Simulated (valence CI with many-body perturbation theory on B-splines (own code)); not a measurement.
# Run record, At20+

Computed by valence CI with perturbative core correlation (CI+MBPT): five valence electrons over a frozen Dirac-Fock core [Kr] 4d10 4f14, a basis of 11 s, 11 p, 10 d, 8 f, 5 g, 2 h functions for each j, with the one-electron correlation potential Σ1 (screened to all orders), the two-electron term Σ2, the three-electron term Σ3, Breit, model QED; selected single and double excitations, second order for the rest, scaled by the run's own slope (own B-spline code, finite nucleus).

Command, and the settings that its task file holds:

```sh
python run_cv.py task.json out
```

```
atom At  Z=85  mass_number=210  rms_radius_fm=5.5391
core [Kr] 4d10 4f14
valence 5s2 5p3
avg = 1
basis = M
breit = 1
cap = 32000
capref = 2000
cscale = 1
de = 0.0
dress = 0
eps = 2e-08
extrap = 1
h = 0.27
hh = 1
l2 = 3
lcore = 6
maxit = 60
n2 = 5
natural = 1
nlev = 150
nno = [5, 5, 5, 4, 2, 1]
nroot = 36
nsp = [6, 6, 5, 4, 3, 1]
pt2 = 1
qed = 1
rpa = 1
s1 = 1
s2 = 1
s3 = 1
screen = 1
tol = 2e-05
whole = 1
```

Roughly how long does this run take on one core of Arm Neoverse V2, and how much memory?

100 s on 1 thread of Arm Neoverse V2 (shared host), peak memory 1 GiB.

Log. The first blocks belong to the next ion, which gives the ionisation energy. Fields: 2J, parity (1 odd), roots, reference size, generating configurations, candidates as configurations/state functions, variational space P, stored matrix elements, Davidson steps; e2 is the range of second-order energies in hartree. The first line gives the box (bohr), its intervals, the orbitals and the steps of their self-consistent field. Window is the range of levels sought, series limit the energy at which the first omitted orbital would enter, core excitation an estimate of the first excitation out of the core, left out the lowest levels not solved, and shifts from estimates the range by which levels moved from their first estimate, all in cm⁻¹.

```
rmax 13.3 intervals 62 orbitals 83 references ['5s2 5p3', '5s 5p4', '5s2 5p2 5d', '5p5', '5s 5p3 5d'] scf 5 t 1.4
2J=0 par=0 roots 2 ref 16 generators 6 cand 12761/20291 P 2314/3199 nnz 1.4e+06 it 5
2J=0 par=0 roots 2 ref 16 generators 13 cand 25709/47059 P 3841/5599 nnz 3.1e+06 it 5
   second order: generators 25 cand 40908/79195 e2 -0.00005 -0.00003
reference levels 1216, estimated 13, window 645538 1/cm; series limit 3212883, core excitation 806923
2J=3 par=1 roots 3 ref 126 generators 9 cand 30631/271448 P 1733/6398 nnz 4.9e+06 it 4
2J=3 par=1 roots 3 ref 126 generators 19 cand 60325/699428 P 6584/30203 nnz 9.1e+07 it 6
   second order: generators 37 cand 94807/1271960 e2 -0.00021 -0.00016
2J=5 par=1 roots 1 ref 122 generators 4 cand 24990/266288 P 1294/6387 nnz 6.3e+06 it 4
2J=5 par=1 roots 1 ref 122 generators 12 cand 50824/614913 P 4055/23699 nnz 7.3e+07 it 5
   second order: generators 22 cand 78214/1221548 e2 -0.00026 -0.00026
2J=1 par=1 roots 1 ref 79 generators 4 cand 20069/96024 P 1936/6400 nnz 5.9e+06 it 5
2J=1 par=1 roots 1 ref 79 generators 13 cand 52240/358984 P 4241/15239 nnz 2.7e+07 it 5
   second order: generators 20 cand 67791/504540 e2 -0.00017 -0.00017
2J=3 par=0 roots 2 ref 166 generators 9 cand 35180/338339 P 1711/6400 nnz 4.1e+06 it 5
2J=3 par=0 roots 2 ref 166 generators 18 cand 61659/627802 P 6448/31996 nnz 8.3e+07 it 6
   second order: generators 36 cand 86715/1137928 e2 -0.00064 -0.00027
2J=5 par=0 roots 1 ref 178 generators 6 cand 31359/371181 P 1321/6400 nnz 4.8e+06 it 5
2J=5 par=0 roots 1 ref 178 generators 13 cand 43361/537783 P 5423/31996 nnz 9.5e+07 it 5
   second order: generators 23 cand 72550/1051786 e2 -0.00043 -0.00043
left out: unestimated 956503, estimated 747204, shifts from estimates -93 to 17
operators 7.3
```

The Davidson iterations converged.

No measured levels were compared; by estimate levels hold to about 250 cm⁻¹ or 0.2 % of their energy and the worst to 1 %, as in measured heavy ions of charge 2 to 7. The list stops below the first excitations out of the core.

```yaml
Valence_energy: -116.0157 hartree
Ionisation_energy: "521.44 eV (NIST: 540 ± 30 eV (theoretical))"
Reference_configurations_for_the_orbitals: 5s2 5p3, 5s 5p4, 5s2 5p2 5d, 5p5, 5s 5p3 5d
Radial_orbitals: 83
Box_radius: 13.33 bohr
Largest_variational_space: 31996
Lowest_levels: (5s^2 5p1/2^2 5p3/2) J=3/2 0, (5s^2 5p1/2 5p3/2^2) J=3/2 282250, (5s^2 5p1/2 5p3/2^2) J=5/2 304720, (5s^2 5p1/2 5p3/2^2) J=1/2 333170, (5s^2 5p3/2^3) J=3/2 619830 cm⁻¹
```

Levels are named by their leading jj configuration (3d3/2^4 stands for four electrons in 3d with j = 3/2), which in mixed levels can hold well under half, so a name can repeat and another be missing.
